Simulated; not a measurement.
Nb+, configuration [Kr] 4d4. Method: scalar-relativistic Kohn-Sham, LDA (Slater exchange, Perdew-Wang correlation), spin-polarised, spherical densities, finite nucleus; open shells are filled with parallel spins first (spin-orbit coupling, left out, can overturn this in heavy ions); Fermi nuclear charge, rms radius 4.324 fm; computed with a radial shooting solver on a logarithmic mesh with Libxc functionals.

Local quantities along the radius. ELF = 1/(1 + alpha^2) is the electron localisation function; alpha = (tau - tau_W)/tau_unif compares the Pauli kinetic energy density with that of the uniform gas (summed over spins); r v_xc is r times the local exchange-correlation potential of spin up (hartree bohr). tau is taken from the large components.

r (bohr),ELF,alpha,r v_xc
0.002196,1.000,0.02183,-0.08061
0.002536,1.000,0.02234,-0.09183
0.002929,0.999,0.02306,-0.1045
0.003382,0.999,0.02402,-0.1187
0.003906,0.999,0.02527,-0.1345
0.004511,0.999,0.02690,-0.1521
0.00521,0.999,0.02899,-0.1716
0.006017,0.999,0.03169,-0.1931
0.007004,0.999,0.03541,-0.2178
0.008089,0.998,0.04007,-0.2432
0.009342,0.998,0.04627,-0.2703
0.01079,0.997,0.05468,-0.2989
0.01246,0.996,0.06632,-0.3286
0.01439,0.993,0.08282,-0.3588
0.01662,0.989,0.1069,-0.3888
0.01919,0.980,0.1428,-0.4178
0.02234,0.961,0.2020,-0.4463
0.0258,0.922,0.2911,-0.4704
0.0298,0.843,0.4319,-0.4911
0.03442,0.704,0.6479,-0.5087
0.03975,0.526,0.9487,-0.5249
0.0459,0.379,1.281,-0.5431
0.05301,0.310,1.492,-0.5682
0.06122,0.327,1.434,-0.6048
0.07127,0.432,1.145,-0.6570
0.08231,0.579,0.8526,-0.7152
0.09506,0.703,0.6504,-0.7740
0.1098,0.766,0.5530,-0.8246
0.1268,0.764,0.5561,-0.8594
0.1464,0.682,0.6827,-0.8753
0.1691,0.507,0.9861,-0.8764
0.1953,0.331,1.421,-0.8782
0.2274,0.283,1.592,-0.9064
0.2626,0.390,1.251,-0.9696
0.3032,0.583,0.8460,-1.052
0.3502,0.725,0.6164,-1.125
0.4045,0.777,0.5355,-1.163
0.4671,0.754,0.5716,-1.152
0.5394,0.629,0.7677,-1.096
0.623,0.384,1.267,-1.015
0.7253,0.201,1.993,-0.9526
0.8376,0.238,1.790,-0.9592
0.9673,0.489,1.023,-1.018
1.117,0.718,0.6273,-1.082
1.29,0.776,0.5377,-1.116
1.49,0.735,0.5998,-1.111
1.721,0.628,0.7690,-1.072
1.987,0.482,1.036,-1.008
2.314,0.338,1.400,-0.9270
2.672,0.236,1.800,-0.8424
3.086,0.160,2.292,-0.7528
3.564,0.098,3.029,-0.6571
4.116,0.051,4.319,-0.5547
4.753,0.021,6.828,-0.4484
5.489,0.007,12.19,-0.3438
6.339,0.002,25.02,-0.2476
7.38,0.000,63.39,-0.1617
8.523,0.000,183.8,-0.09889

On this mesh the ELF has minima near r = 0.053, 0.23, 0.73 bohr, which separate the shells, and maxima near 0.11 (0.77), 0.40 (0.78), 1.3 (0.78).

Time and hardware: the run behind this took 0.18 s of wall time on one thread (processor not recorded).
